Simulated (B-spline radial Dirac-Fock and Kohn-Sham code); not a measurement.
Magnetic form factor of the 5f shell of Pu³⁺

System: plutonium as Pu³⁺ in the configuration [Rn] 5f5.

Input of the calculation (task.json; shells as n, l, electrons):

```json
{"items": [{
  "Z": 94,
  "q": 3,
  "cfg": [[1, 0, 2], [2, 0, 2], [2, 1, 6], [3, 0, 2], [3, 1, 6], [3, 2, 10], [4, 0, 2], [4, 1, 6], [4, 2, 10], [4, 3, 14], [5, 0, 2], [5, 1, 6], [5, 2, 10], [5, 3, 5], [6, 0, 2], [6, 1, 6]],
  "A": 244,
  "rrms": 5.8948,
  "do": ["scatter"],
  "s": [0.0, 0.08, 0.1, 0.12, 0.15, 0.18, 0.23, 0.28, 0.34, 0.41, 0.51, 0.62, 0.76, 0.93, 1.14, 1.4, 1.71, 2.1, 2.57, 3.15, 3.85, 4.72, 5.78],
  "pz": [0, 0.1, 0.15, 0.21, 0.31, 0.46, 0.67, 0.98, 1.4, 2.1, 3.1, 4.5, 6.5, 9.6, 14.0, 20.0, 30.0, 44.0, 64.0, 94.0, 140.0],
  "hv_scatter": [1000, 2000, 8047.8, 10000, 20000, 200000, 500000, 1000000]
}]}
```

Command: `python xray_run.py task.json out`

Model: Dirac-Fock densities. Program: a radial B-spline solver. ⟨j_K⟩ is the integral of the 5f radial density with the spherical Bessel function j_K(4πsr), s = sin θ/λ.

Hund's rules give S = 5/2, L = 5, J = 5/2 for 5f5, so g = 0.286, and the dipole approximation is F = ⟨j0⟩ + C₂⟨j2⟩ with C₂ = (2 − g)/g = 6.000.

| s (Å⁻¹) | ⟨j0⟩ | ⟨j2⟩ | ⟨j4⟩ | ⟨j6⟩ | F (dipole) | tabulated ⟨j0⟩ |
| --- | --- | --- | --- | --- | --- | --- |
| 0 | 1.0000 | 0.0000 | 0.0000 | 0.0000 | 1.0000 | 1.0004 |
| 0.08 | 0.9123 | 0.0343 | 0.0006 | 0.0000 | 1.1180 | 0.9278 |
| 0.1 | 0.8669 | 0.0513 | 0.0014 | 0.0000 | 1.1750 | 0.8895 |
| 0.12 | 0.8149 | 0.0703 | 0.0027 | 0.0001 | 1.2366 | 0.8448 |
| 0.15 | 0.7283 | 0.1003 | 0.0059 | 0.0003 | 1.3298 | 0.7685 |
| 0.18 | 0.6361 | 0.1297 | 0.0108 | 0.0007 | 1.4143 | 0.6847 |
| 0.23 | 0.4831 | 0.1718 | 0.0228 | 0.0023 | 1.5137 | 0.5393 |
| 0.28 | 0.3446 | 0.2001 | 0.0384 | 0.0054 | 1.5451 | 0.3999 |
| 0.34 | 0.2093 | 0.2140 | 0.0587 | 0.0114 | 1.4931 | 0.2553 |
| 0.41 | 0.0973 | 0.2067 | 0.0803 | 0.0210 | 1.3376 | 0.1276 |
| 0.51 | 0.0097 | 0.1695 | 0.1009 | 0.0367 | 1.0268 | 0.0195 |
| 0.62 | -0.0219 | 0.1167 | 0.1072 | 0.0520 | 0.6785 | -0.0239 |
| 0.76 | -0.0168 | 0.0584 | 0.0959 | 0.0638 | 0.3338 | -0.0196 |
| 0.93 | 0.0051 | 0.0154 | 0.0689 | 0.0654 | 0.0973 | 0.0058 |
| 1.14 | 0.0213 | -0.0033 | 0.0359 | 0.0543 | 0.0016 | 0.0222 |
| 1.4 | 0.0216 | -0.0014 | 0.0101 | 0.0340 | 0.0130 | 0.0260 |

Radial moments of the shell: ⟨r²⟩ = 1.963, ⟨r⁴⟩ = 7.600, ⟨r⁶⟩ = 53.05 in powers of bohr. Tabulated ⟨j0⟩: the fit in Brown, International Tables for Crystallography C, 4.4.5, itself from free-ion calculations whose configuration may differ.
